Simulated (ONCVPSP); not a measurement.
**Pseudopotential generation for selenium (Se): ONCV, LDA (Perdew-Wang 92), scalar-relativistic.**

Se (Z = 34), optimised norm-conserving Vanderbilt (ONCV), made with ONCVPSP 4.0.1 (LDA (Perdew-Wang 92), scalar-relativistic). Core [Ar], reference 3d10 4s2 4p4. Waves: 4s: rc 1.15 bohr, ncon 4, nbas 7, qcut 4.4 1/bohr, 2 projectors, debl 1.9 Ha; 4p: rc 1.80 bohr, ncon 4, nbas 7, qcut 4.5 1/bohr, 2 projectors, debl 3 Ha; 3d: rc 0.70 bohr, ncon 3, nbas 8, qcut 18.3 1/bohr, 3 projectors, debl 2.6 Ha. Local part: polynomial inside 0.55 bohr (lpopt 4, dvloc0 4 Ha). Core correction: Teter function, fcfact 2, rcfact 1.3.

All-electron outer shells of the reference configuration (LDA (PZ), scalar-relativistic, ld1.x):

```
shell  level (eV)  outermost node (bohr)  outermost maximum (bohr)
   3s     -212.67                   0.24                      0.50
   3p     -152.70                   0.21                      0.50
   3d      -53.39                      –                      0.45
   4s      -17.49                   0.70                      1.51
   4p       -6.66                   0.74                      1.80
```

(1) Does this generation succeed?

## Answers

(1) No. ONCVPSP 4.0.1 stopped with "optimize: ERROR ps0norm > uunorm, code will stop": the continuity conditions at rc already need more norm inside rc than the all-electron wave has, so norm conservation cannot be met. It happened in the s channel.

Timing: the ONCVPSP run behind this lasted 0.32 s of wall time on one thread (processor not recorded).
